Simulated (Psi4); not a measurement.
oxirane (C2H4O), singlet, geometry from GFN2-xTB.

Here is a job for Psi4.
```
memory 2 GB

molecule mol {
0 1
  C    -0.001444    0.730008   -0.359953
  O    -0.007483    0.001892    0.829653
  C     0.007907   -0.731642   -0.356536
  H     0.913599    1.268506   -0.579276
  H    -0.919226    1.256743   -0.595780
  H    -0.903054   -1.271172   -0.589870
  H     0.929771   -1.259409   -0.573365
}

set basis def2-svpd
set reference rhf

energy('mp2')
print_variables()
```

Problem. What does this run give for the total energy, MP2 correlation energy, number of basis functions, nuclear repulsion energy?

Solution. 
```
Item                                Value
-------------------------  --------------
total energy               -153.249295 Ha
MP2 correlation energy         -0.4879 Eh
number of basis functions              95
nuclear repulsion energy       76.2985 Eh
```
